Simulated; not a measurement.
Consider the ligand exchange at the Al–N bond: `C=C([SiH3])[NH][AlH2]` + `[SiH3][AlH][SH]` → `[AlH2][S][AlH][SiH3]` + `C=C(N)[SiH3]`.

Gas-phase electronic energies from the program, PBE0-D4/def2-TZVP geometries. CBS: MP2 limit from def2 TZ/QZ plus the TZ coupled-cluster correction, frozen cores. DFT in def2-TZVPP. B3LYP here is the variant with VWN-RPA as its local correlation; programs differ in this. Each species was taken in one conformer, which may not be the lowest. Close contacts that the SMILES don't draw, and that count in the energies: H···Al 2.01 Å in `[AlH2][S][AlH][SiH3]`.

| level | ΔE (kJ/mol) |
| --- | --- |
| PBE-D4 | -37.6 |
| r2SCAN-D4 | -36.2 |
| B3LYP-D4 | -19.4 |
| r2SCAN | -36.0 |
| HF/def2-TZVPP | -10.2 |
| SCS-MP2/def2-TZVPP | -19.8 |
| CCSD(T)/def2-TZVPP | -23.5 |
| HF/CBS(def2) | -9.8 |

(1) What does CCSD(T)/CBS give? (Estimate.)

Largest T1 diagnostic among the species: 0.013.

Answers

(1) Computed: -29.0 kJ/mol. The listed levels differ from it by -8.6, -7.2, 9.6, -7.0, 18.8, 9.2, 5.5, 19.2 kJ/mol.

The D4 term adds −4.2 kJ/mol with B3LYP and −1.9 kJ/mol with PBE0; it sums over pairs of atoms, weighted by their polarisabilities, and B3LYP, whose exchange is more repulsive, gets the larger term. In def2-TZVPP, CCSD(T) changes the Hartree–Fock value by −13.3 kJ/mol (the triples alone add −3.3 kJ/mol) and MP2 changes it by −16.3 kJ/mol.

CCSD(T)/CBS has its own doubt, a few kJ/mol and more with outer-core shells, so smaller differences from it don't rank the levels.

Wall-clock times of runs on species here (8 to 13 atoms): PBE-D4/def2-TZVPP single point (4 runs), 2.1 to 6 s each; r2SCAN-D4/def2-TZVPP single point (4 runs), 4.2 to 13 s each; PBE0-D4/def2-TZVP relaxation (4 runs), 15 s to 2.3 min each; CCSD(T)/def2-TZVPP single point (4 runs), 26 s to 10 min each. They ran on 2 to 4 threads of various AMD EPYC and Arm Neoverse processors. The hosts were shared, and the program was a development build.
